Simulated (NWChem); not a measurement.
```json
[
 {"": "A", "SMILES": "[NH]=[Mo](=[O])([SH])[Cl]", "formula": "MoNH2SOCl", "geometry optimised at": "PBE0/def2-SVP"},
 {"": "B", "SMILES": "C(=C=C)(N)[SiH3]", "formula": "C3H7NSi", "geometry optimised at": "PBE0/def2-SVP"},
 {"": "C", "SMILES": "FB([SeH])[SeH]", "formula": "BH2Se2F", "geometry optimised at": "B3LYP/6-31G* (spherical d)"},
 {"": "D", "SMILES": "[Cl][TiH]([Cl])[Cl]", "formula": "TiHCl3", "geometry optimised at": "PBE0/def2-SVP"}
]
```

Problem. Rank by dipole moment, lowest first, as NWChem gives it at LRC-wPBEh/def2-SVP; def2 core potentials past Kr. Flexible species stand in one conformer each, which need not be the lowest.

Solution. D (0.13 D), C (0.86 D), B (1.34 D), A (2.79 D)
